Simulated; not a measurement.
The numbers below are computed, except where a source is named.
Species: Bk LIII. Configuration: [Kr] 4d9 (the NIST ground configuration). Code: a radial shooting solver on a logarithmic mesh with Libxc functionals. Model: Dirac Kohn-Sham, BLYP, spin-unpolarised, spherical densities, finite nucleus; open shells fill j = l - 1/2 first; Fermi nuclear charge, rms radius 5.82 fm (estimated from 0.836 A^(1/3) + 0.57 fm).

Normalised radial functions P(r) = r R(r) (large component), r in bohr:

r          3d3/2
0.001921  0.0016
0.002753  0.0035
0.003946  0.0079
0.00561   0.0178
0.008042  0.0411
0.01153   0.0944
0.01652   0.2123
0.02349   0.4483
0.03367   0.8940
0.04826   1.5917
0.06917   2.4063
0.09915   2.8908
0.141     2.5409
0.2021    1.4399
0.2896    0.4434
0.4151    0.0581
0.5903    0.0025
0.8461    0.0000

3d3/2: eigenvalue -6871.5 eV, 0 radial nodes, <r> = 0.125 bohr, 90 % of the charge inside 0.193 bohr.

Run time: the calculation behind this took 0.09 s (wall time) on one thread (processor not recorded).
